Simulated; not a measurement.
Reaction (formal exchange of groups at the Si–N bond): `C=N[SiH](N)Cl` + `N[SiH2]CCF` → `N[SiH2]C[SiH](N)Cl` + `C=NCF`

Program: an electronic-structure code. Geometries: PBE0-D4/def2-TZVP. ΔE: electronic, gas phase. CCSD(T)/CBS is the MP2 limit (def2-TZVPP, def2-QZVPP) plus CCSD(T) − MP2 in def2-TZVPP, frozen cores. Functionals use def2-TZVPP. B3LYP here is the variant with VWN-RPA as its local correlation; programs differ in this. One conformer a species, not always the lowest.

`C=N[SiH](N)Cl`:

Z-matrix (Å, degrees):
```
Si
N 1 1.728
Cl 1 2.067 2 110.8
N 1 1.698 2 113.6 3 119.1
H 1 1.476 2 106.1 3 -118.8
C 2 1.256 1 128.2 3 3.0
H 4 1.007 1 120.1 2 -85.2
H 4 1.007 1 120.4 2 62.1
H 6 1.096 2 120.3 1 180.0
H 6 1.100 2 123.7 1 -0.1
```

`N[SiH2]CCF`:

```xyz
13

N    -0.606    1.388    1.804
Si   -0.792    0.078    0.706
C     0.709    0.021   -0.421
C     0.652   -1.059   -1.466
F     1.776   -1.014   -2.280
H    -0.511    2.330    1.460
H    -1.116    1.377    2.673
H    -2.008    0.142   -0.164
H    -0.902   -1.156    1.530
H     1.599   -0.105    0.203
H     0.797    0.996   -0.914
H    -0.221   -0.944   -2.117
H     0.622   -2.056   -1.015
```

`N[SiH2]C[SiH](N)Cl`:

```xyz
15

N     0.467   -1.536    0.940
Si   -1.037   -1.297    0.109
C    -0.987    0.279   -0.906
Si    0.190    1.553   -0.256
N     1.785    1.012   -0.478
Cl   -0.334    1.842    1.752
H     0.621   -0.999    1.783
H     0.762   -2.490    1.084
H    -1.195   -2.484   -0.773
H    -2.215   -1.225    1.019
H    -0.680    0.048   -1.931
H    -1.996    0.702   -0.943
H     0.060    2.896   -0.866
H     2.566    1.634   -0.348
H     1.992    0.066   -0.186
```

`C=NCF`:

```xyz
8

C    -0.425   -1.183    0.349
N     0.594   -0.455    0.220
C     0.469    0.875   -0.240
F    -0.825    1.281   -0.525
H    -0.291   -2.203    0.706
H    -1.440   -0.848    0.121
H     1.056    0.984   -1.158
H     0.863    1.549    0.526
```

```csv
level,ΔE (kJ/mol)
B3LYP-D4,8.8
PBE,6.4
B3LYP,19.9
MP2/CBS(def2),13.7
```

Task: What does CCSD(T)/CBS give? (Best estimate.)

Result: The calculation gave: +12.5 kJ/mol. The listed levels differ from it by -3.7, -6.1, 7.4, 1.2 kJ/mol.

Largest T1 diagnostic among the species: 0.012.

The D4 term adds −11.1 kJ/mol with B3LYP and −6.3 kJ/mol with PBE0; it sums over pairs of atoms, weighted by their polarisabilities, and B3LYP, whose exchange is more repulsive, gets the larger term. In def2-TZVPP, CCSD(T) changes the Hartree–Fock value by −22.8 kJ/mol (the triples alone add −3.9 kJ/mol) and MP2 changes it by −21.6 kJ/mol.

CCSD(T)/CBS has its own doubt, a few kJ/mol and more with outer-core shells, so smaller differences from it don't rank the levels.

Wall-clock times of runs on species here (8 to 15 atoms): PBE0-D4/def2-TZVPP single point (4 runs), 1.8 to 5 s each on 2 to 4 threads, plus one NVIDIA H100 GPU for one of the runs; MP2/def2-QZVPP single point (4 runs), 11 to 32 s each on 2 to 4 threads, plus one NVIDIA H100 GPU for one of the runs; PBE0-D4/def2-TZVP relaxation (4 runs), 16 to 68 s each on 2 to 4 threads, plus one NVIDIA H100 GPU for one of the runs; PBE0-D4/def2-TZVP vibrational analysis (2 runs), 68 s to 2.2 min each on 2 to 4 threads. They ran on various AMD EPYC and Arm Neoverse processors. The hosts and some GPUs were shared, and the program was a development build.
